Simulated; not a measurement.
## Reading a saddle point

A first-order saddle point of Si2H6F2, singlet, PBE0-D4/def2-TZVP, with one imaginary mode of 1268i cm⁻¹:

```
10
angstrom
Si -0.7388 0.9285 0.1912
Si 0.7869 -1.0944 -0.4564
F -2.0664 0.8637 1.0719
F -1.4170 0.4227 -1.1917
H -0.0836 2.1786 -0.2084
H 0.3819 0.0838 0.9308
H 0.0969 0.9693 1.6253
H -0.1900 -2.1968 -0.6126
H 1.3130 -0.6192 -1.7572
H 1.9171 -1.5364 0.4072
```

Basis: def2-TZVPP and def2-QZVPP; cores frozen in the correlated methods. Extrapolation: Hartree–Fock as exp(−7.88 √X), correlation as X^−2.97.

**Question.** Which contacts change along the imaginary mode, and what lies on either side? (Judge from chemistry; the calculation decides.)

**Answer.** The calculation gives: The step is Si₂H₄F₂ ([F][SiH]([F])[SiH3]) + H₂ → SiH₂F₂ ([F][SiH2][F]) + SiH₄, with the molecules in contact on both sides. Shortening one way: Si1–H7, Si2–H6; lengthening the same way: Si1–Si2, H6–H7.
```csv
pair,one side (Å),saddle (Å),other side (Å)
Si1–H7,3.38,1.66,1.47
Si2–H6,4.01,1.86,1.49
Si1–Si2,2.34,2.62,3.98
H6–H7,0.75,1.16,2.89
```

**Question.** Which side is lower, and how far does the saddle lie above each? (Judge from chemistry; the value comes from the calculation.)

**Answer.** The calculation gives: The side with Si1–H7, Si2–H6 short is lower by 0.367 eV; the saddle lies 2.964 eV above it and 2.597 eV above the other (CCSD(T) at an estimated basis limit (MP2 extrapolated from triple and quadruple zeta, plus CCSD(T) − MP2 in triple zeta); electronic energies).

No T1 diagnostic of these runs exceeds 0.014.

Labels in which every atom is bracketed show which atoms are joined, not bond orders.

For scale, one of the runs: CCSD(T)/def2-TZVPP, 230 basis functions, launched by `dft run in.yaml --threads 4 --pin off --events-out ev --progress --plain --max-ram 9574MiB`. The run took 81 s on 4 CPU threads of an Arm Neoverse V1 (shared host), with 3.8 GiB of host memory at its peak.
